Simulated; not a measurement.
Results of a calculation; reference values are marked as such.
Q: Coulomb parameter of the 6d shell of the lawrencium ion Lr+ in the model configuration [Rn] 5f14 6d1 7s1, as a second difference U = [E(n + 1) + E(n - 1) - 2 E(n)] / (1)^2 with all orbitals relaxed. "Bare": the charge of the atom changes with n. "Screened": the 7s shell takes up the change at fixed total charge, which measures U(6d,6d) + U(7s,7s) - 2 U(6d,7s). Level of theory: Dirac Kohn-Sham, PBE, spin-unpolarised, spherical densities, finite nucleus; open shells are shared between the two j in proportion to 2j + 1; Fermi nuclear charge, rms radius 5.95 fm (estimated from 0.836 A^(1/3) + 0.57 fm) (a radial shooting solver on a logarithmic mesh with Libxc functionals). Estimate both.

A: U(bare) = 7.187 eV, U(screened by 7s) = 0.150 eV.

Cost: 5 timed runs behind this needed 0.22 to 0.26 s of wall time each (median 0.24 s), on one thread (processor not recorded).
